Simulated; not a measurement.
The numbers below are computed, except where a source is named.
All-electron atom: Es72+ in [Ar] 3d9.

Level of theory: non-relativistic Kohn-Sham, TPSS, spin-polarised, spherical densities, point nucleus; open shells are filled with parallel spins first (spin-orbit coupling, left out, can overturn this in heavy ions); meta-GGA in the generalised Kohn-Sham scheme; relativity is left out, which matters for an element this heavy (a radial shooting solver on a logarithmic mesh with Libxc functionals).

Energy parts (eV):
| part | energy |
|---|---|
| total | -694444.78 |
| kinetic | 694402.28 |
| electron-nucleus | -1474554.32 |
| Hartree | 93770.20 |
| exchange-correlation | -8062.94 |

Orbitals (lengths in bohr, moments of r in powers of bohr; <r^-3> diverges for s and p1/2; r(90%) holds 90 % of the orbital's charge):
orbital  occ.  eigenvalue (eV)  <r^-3>  <1/r>  r(90%)
1s down     1        -122052.5       -  98.46  0.0271
1s up       1        -122052.5       -  98.46  0.0271
2s up       1        -25489.73       -  23.51  0.0971
2s down     1        -25483.26       -  23.51  0.0970
2p up       3        -24895.05   35600  23.53  0.0861
2p down     3        -24890.44   35620  23.54  0.0861
3s up       1        -9849.833       -  9.626   0.221
3s down     1        -9844.151       -  9.622   0.221
3p up       3        -9574.845    8762  9.581   0.213
3p down     3        -9568.392    8750  9.576   0.213
3d up       5        -9084.875    1609  9.499   0.189
3d down     4        -9076.069    1607  9.496   0.189

The highest occupied level is 3d down at -9076.1 eV. Virial ratio -V/T = 2.00006. Summed over all electrons, <r^2> = 0.3880 bohr^2, which gives a Langevin (diamagnetic) susceptibility term of -0.307 x 10^-6 cm^3/mol. For comparison, the ionisation energy in NIST's Atomic Spectra Database is 9140 eV (theoretical). In exact Kohn-Sham theory the highest level is minus the ionisation energy, but local and semilocal functionals leave it too shallow, through self-interaction and a potential that decays too fast; potentials with the right tail come closer.

The run behind this needed 0.09 s of wall time on one thread (processor not recorded).
